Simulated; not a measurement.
Isolated molecules relaxed with PBE0-D4/def2-TZVP; ΔE leaves out vibrations. CBS: MP2 limit from def2 TZ/QZ plus the TZ coupled-cluster correction, frozen cores. This one scheme is used for every species. DFT in def2-TZVPP. B3LYP here is the variant with VWN-RPA as its local correlation; programs differ in this. Each species was taken in one conformer, which may not be the lowest.

Reaction (ligand exchange at the Si–F bond): `CC[Si](F)(CC)CC` + NH₃ → `CC[Si](N)(CC)CC` + H–F

CCSD(T)/CBS gives +96.1 kJ/mol.

(1) Another level gave +101.3 kJ/mol. Which?
A. B97M-V/def2-TZVPP
B. B3LYP-D4/def2-TZVPP
C. LDA (SPW92)/def2-TZVPP
D. BLYP/def2-TZVPP

Largest T1 diagnostic among the species: 0.010.

Results:

(1) B. B3LYP-D4 101.3, B97M-V 109.1, BLYP 114.0, LDA (SPW92) 91.9 kJ/mol.

At CCSD(T), def2-SVP lies +3.0 kJ/mol from the extrapolated value and def2-TZVPP +0.6 kJ/mol. In def2-TZVPP, CCSD(T) changes the Hartree–Fock value by −20.5 kJ/mol (the triples alone add −2.9 kJ/mol) and MP2 changes it by −24.5 kJ/mol.

CCSD(T)/CBS has its own doubt, a few kJ/mol and more with outer-core shells, so smaller differences from it don't rank the levels.

Wall times of runs on species here: PBE0-D4/def2-TZVP relaxation (4 runs), 0.76 to 45 s each. They ran on 2 to 5 threads of AMD EPYC 7R13 (where recorded), plus one NVIDIA H100 GPU for 2 of the runs. Some shared hosts and GPUs; development build.
